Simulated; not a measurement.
Reactions of H6O2SiSn, SMILES `[OH][SnH2][O][SiH3]`.

Gas-phase electronic energies from the program, PBE0-D4/def2-TZVP geometries. CCSD(T)/CBS adds triple-zeta CCSD(T) − MP2 to the extrapolated MP2 energy (def2 sets, frozen cores). DFT in def2-TZVPP. Elements past krypton have def2 core potentials. For Ge, Se, Sn outer-core shells are correlated without core-valence functions, which leaves a few kJ/mol of doubt a bond. Scalar relativity is left out up to krypton. One conformer a species, not always the lowest.

```tsv
reaction	CCSD(T)/CBS(def2) (kJ/mol)
`[OH][SnH2][O][SiH3]` + `OC[SiH2]F` → `O[CH2][SnH2][OH]` + `F[SiH2]O[SiH3]`	-66
`[OH][SnH2][O][SiH3]` + `C#C[SiH2]CC` → `C#C[SiH2]C[SiH3]` + `C[O][SnH2][OH]`	157
`[OH][SnH2][O][SiH3]` + `CB[SiH2]Cl` → `[SiH3][O][SnH3]` + `CB[SiH](O)Cl`	?
`[OH][SnH2][O][SiH3]` + `C[NH][GeH2][OH]` → `C[NH][SnH2][OH]` + `[OH][GeH2][O][SiH3]`	?
`[OH][SnH2][O][SiH3]` + `O[SiH2]S` → `O[SiH2]S[SiH3]` + `[OH][SnH2][OH]`	43
`[OH][SnH2][O][SiH3]` + `N#C[SiH2]Cl` → `[OH][SnH2][SiH2]Cl` + `N#CO[SiH3]`	153
`[OH][SnH2][O][SiH3]` + `CC=[Se]` → `[SiH3]C=[Se]` + `C[O][SnH2][OH]`	192
```

(1) Fill in the missing values. (Estimate.)

Largest T1 diagnostic: 0.016, for `CC=[Se]`.

## Answers

(1) The program gave: `[OH][SnH2][O][SiH3]` + `CB[SiH2]Cl` → `[SiH3][O][SnH3]` + `CB[SiH](O)Cl`: -66.2 kJ/mol; `[OH][SnH2][O][SiH3]` + `C[NH][GeH2][OH]` → `C[NH][SnH2][OH]` + `[OH][GeH2][O][SiH3]`: +8.5 kJ/mol.

Wall-clock times of runs on species here (6 to 13 atoms): PBE0-D4/def2-TZVPP single point (21 runs), 1.1 to 6.5 s each on 2 to 4 threads; CCSD(T)/def2-TZVPP single point (21 runs), 6 s to 3.5 min each on 2 to 4 threads, plus one NVIDIA H100 GPU for one of the runs. They ran on various AMD EPYC, Arm Neoverse and Intel Xeon processors (where recorded). Some hosts and some GPUs were shared with other jobs. The program was a development build.
